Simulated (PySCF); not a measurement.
BrH4NO2Si. Atoms are numbered in the order given.

```xyz
9

N      1.9859    -0.1187    -0.9370
Si     0.4032     0.4096    -0.6033
O      0.4273     1.9625    -0.0469
O     -0.4351     0.1743    -2.0034
Br    -0.6818    -0.6758     1.0188
H      2.7100    -0.0307    -0.2339
H      2.1195    -0.9418    -1.5133
H      0.9357     2.5643    -0.6017
H     -1.3853     0.0631    -1.9032
```
Charge 0, spin multiplicity 1.

Geometry: PBE0-D3(BJ)/def2-SVP. The structure was generated by enumeration, and PubChem lists no compound with its InChIKey, so it may never have been made. Other conformers were not sampled.

Calculation: PySCF with PBE/def2-TZVP.

ESP charges are fitted to the potential on shells at 1.4 to 2.0 van der Waals radii. Atomic charges (e):

| atom | meta-Löwdin | IAO | Löwdin | ESP fit | Mulliken |
|---|---|---|---|---|---|
| N1 | -0.73 | -0.86 | -0.22 | -0.85 | -0.56 |
| Si2 | 1.27 | 1.39 | ___ | 0.58 | 0.59 |
| O3 | -0.73 | -0.78 | -0.08 | -0.59 | -0.45 |
| O4 | -0.73 | -0.78 | -0.08 | -0.52 | -0.46 |
| Br5 | -0.30 | -0.30 | ___ | -0.17 | -0.24 |
| H6 | 0.25 | 0.28 | 0.16 | 0.37 | 0.24 |
| H7 | 0.25 | 0.29 | 0.17 | 0.37 | 0.24 |
| H8 | 0.35 | 0.37 | ___ | 0.44 | 0.32 |
| H9 | 0.36 | 0.38 | ___ | 0.38 | 0.32 |

### Question
Complete the blanks. (An estimate is asked for; the answer gives what the named calculation found.)

### Answer

- Si2, Löwdin: -0.48
- Br5, Löwdin: 0.17
- H8, Löwdin: 0.18
- H9, Löwdin: 0.18

Computed Mayer and Wiberg (Löwdin basis) orders of the bonds:
```tsv
bond	Mayer	Wiberg
N1–Si2	1.21	1.55
Si2–O3	1.29	1.69
Si2–O4	1.26	1.69
Si2–Br5	1.09	1.68
N1–H6	0.91	0.95
N1–H7	0.91	0.94
O3–H8	0.88	1.01
O4–H9	0.87	1.01
```
